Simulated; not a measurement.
Pu XXXI, 64 electrons, occupied as [Kr] 4d10 4f14 5s2 5p2.

Calculated with a radial shooting solver on a logarithmic mesh with Libxc functionals: scalar-relativistic Kohn-Sham, BLYP, spin-polarised, spherical densities, finite nucleus; open shells are filled with parallel spins first (spin-orbit coupling, left out, can overturn this in heavy ions); Fermi nuclear charge, rms radius 5.8948 fm.

Energy parts (eV):
part                       energy
total                  -793393.99
kinetic                 942067.77
electron-nucleus      -1959838.85
Hartree                 236849.44
exchange-correlation    -12472.35

Orbitals (lengths in bohr, moments of r in powers of bohr; <r^-3> diverges for s and p1/2; r(max) is where P^2 peaks):
orbital,occ.,eigenvalue (eV),<1/r>,<r^4>,r(max),<r^-3>
1s up,1,-123060.9,127.4,1.747e-07,0.007817,-
1s down,1,-123060.1,127.4,1.747e-07,0.007817,-
2s up,1,-23903.01,30.07,0.00002363,0.04672,-
2s down,1,-23902.63,30.07,0.00002363,0.04672,-
2p up,3,-19875.26,24.84,0.00002194,0.04015,52120
2p down,3,-19874.69,24.84,0.00002195,0.04015,52120
3s up,1,-6701.524,11.08,0.0008286,0.1323,-
3s down,1,-6701.067,11.08,0.0008285,0.1323,-
3p up,3,-5587.649,9.615,0.001001,0.1355,12790
3p down,3,-5587.147,9.615,0.001001,0.1355,12790
3d up,5,-4652.496,8.901,0.0007722,0.1108,1395
3d down,5,-4652.008,8.901,0.0007722,0.1108,1395
4s up,1,-2328.224,4.878,0.01610,0.2933,-
4s down,1,-2327.386,4.878,0.01608,0.2933,-
4p up,3,-1960.825,4.283,0.02216,0.3139,3471
4p down,3,-1959.907,4.284,0.02210,0.3139,3473
4d up,5,-1602.816,3.888,0.02667,0.3157,350.5
4d down,5,-1601.767,3.891,0.02653,0.3157,350.9
4f up,7,-1229.849,3.573,0.02666,0.2710,80.83
4f down,7,-1228.752,3.577,0.02641,0.2709,81.01
5s up,1,-1088.560,2.404,0.2084,0.5849,-
5s down,1,-1083.370,2.410,0.2079,0.5837,-
5p up,2,-955.3777,2.155,0.2914,0.6366,1099
5p down,0,-949.8235,2.157,0.2924,0.6356,1102

The highest occupied level is 5p up at -955.38 eV. The electron density at the nucleus is 8.032e+06 e/bohr^3 (large components only). The spin density at the nucleus is -76.71 e/bohr^3 (1s -28.14, 2s 9.03, 3s 10.90, 4s 1.45, 5s -69.94). The density falls to 0.001 e/bohr^3 at r = 1.38 bohr.

The calculation behind this took 0.26 s of wall time on one thread (processor not recorded).
